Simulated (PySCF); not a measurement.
Computed vibrations of [Yb(OCH3)2]+

[Yb(OCH3)2]+ (singlet in the valence; each metal's 4f electrons, 13 of them, lie in its core potential, out of spins and levels). PySCF 2.14.0, RKS PBE0, Yb lcecp-1-SVP with ECP59, O def2-SVP, C def2-SVP, H def2-SVP; non-relativistic Hamiltonian with scalar-relativistic core potentials where named; density fitting; no spin-orbit coupling. Central differences of gradients.

```xyz
11

Yb    0.0000    0.0000   -0.4048
O     1.6096    0.0072    0.6348
C     2.6163    0.0091    1.6141
H     3.5881   -0.2303    1.1554
H     2.6860    1.0003    2.0884
H     2.3987   -0.7381    2.3929
O    -1.6096   -0.0072    0.6348
C    -2.6163   -0.0091    1.6141
H    -3.5881    0.2303    1.1554
H    -2.6860   -1.0003    2.0884
H    -2.3987    0.7381    2.3929
```

Run from Python with OMP_NUM_THREADS=2. Where DIIS fails, smearing, a level shift and second-order steps follow.
It took 2.7 min on 2 threads of Arm Neoverse V1 (shared host).

(1) What are the harmonic wavenumbers and infrared intensities?

(2) Is this a minimum?

An lcecp potential fixes the number of 4f electrons, so in runs with it no electron can move into or out of that shell.

## Answers

(1) Modes are labelled in C2; negative numbers are unstable modes, those under 60 cm⁻¹ near the noise; a finer grid moves soft modes by up to 10 cm⁻¹.
```csv
cm⁻¹,km/mol,symmetry
-38,–,b
-38,–,a
58,0.0,a
172,22.9,b
191,0.0,a
228,75.0,b
258,34.1,a
506,89.3,b
507,4.3,a
1170,5.7,b
1172,8.8,a
1172,4.3,b
1173,0.4,a
1190,545.5,b
1226,199.3,a
1465,11.9,b
1467,0.7,a
1468,4.4,b
1468,8.8,a
1470,22.6,b
1470,2.5,a
3050,46.1,b
3051,23.2,a
3156,17.0,b
3156,0.2,a
3157,6.9,b
3157,9.2,a
```

(2) Probably not: 2 unstable, though so soft as to be near the noise; the lowest moves the atoms so:
```
Yb   0.00 -0.01  0.00
O    0.00  0.01  0.00
C    0.00  0.02  0.00
H    0.07  0.42 -0.07
H   -0.28 -0.09  0.28
H    0.21 -0.25 -0.21
O    0.00  0.01  0.00
C    0.00  0.02  0.00
H    0.07  0.42  0.07
H   -0.28 -0.09 -0.28
H    0.21 -0.25  0.21
```
